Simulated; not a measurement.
Results of a calculation; reference values are marked as such.
Species: Tb III. Configuration: [Xe] 4f9 (the NIST ground configuration). Level of theory: scalar-relativistic Kohn-Sham, SOGGA, spin-unpolarised, spherical densities, finite nucleus; Fermi nuclear charge, rms radius 5.06 fm (a radial shooting solver on a logarithmic mesh with Libxc functionals).

Unscreened Slater integrals over Kohn-Sham orbitals (hartree).

\begin{tabular}{lr}
integral & value \\ \hline
F0(4f,4f) & 1.0598 \\
F2(4f,4f) & 0.48720 \\
F4(4f,4f) & 0.30259 \\
F6(4f,4f) & 0.21685 \\
F0(4f,5p) & 0.68627 \\
F2(4f,5p) & 0.23991 \\
G2(4f,5p) & 0.13496 \\
G4(4f,5p) & 0.10152 \\
F0(4f,5s) & 0.77609 \\
G3(4f,5s) & 0.15459 \\
F0(4f,4d) & 1.2182 \\
F2(4f,4d) & 0.57033 \\
F4(4f,4d) & 0.36127 \\
G1(4f,4d) & 0.66861 \\
G3(4f,4d) & 0.41763 \\
G5(4f,4d) & 0.29465 \\
F0(5p,5p) & 0.57787 \\
F2(5p,5p) & 0.31062 \\
F0(5p,5s) & 0.62125 \\
G1(5p,5s) & 0.41319 \\
F0(5p,4d) & 0.72742 \\
F2(5p,4d) & 0.19636 \\
G1(5p,4d) & 0.053553 \\
G3(5p,4d) & 0.052034 \\
F0(5s,5s) & 0.67894 \\
F0(5s,4d) & 0.83488 \\
G2(5s,4d) & 0.085939 \\
F0(4d,4d) & 1.4434 \\
F2(4d,4d) & 0.73292 \\
F4(4d,4d) & 0.49001 \\
\end{tabular}

Derived for the open shells (J is the average intra-shell exchange parameter used in DFT+U). 4f: F4/F2 = 0.621, F6/F2 = 0.445, J = (286 F2 + 195 F4 + 250 F6)/6435 = 0.03925 hartree.

Time and hardware: the calculation behind this took 0.12 s (wall time) on one thread (processor not recorded).
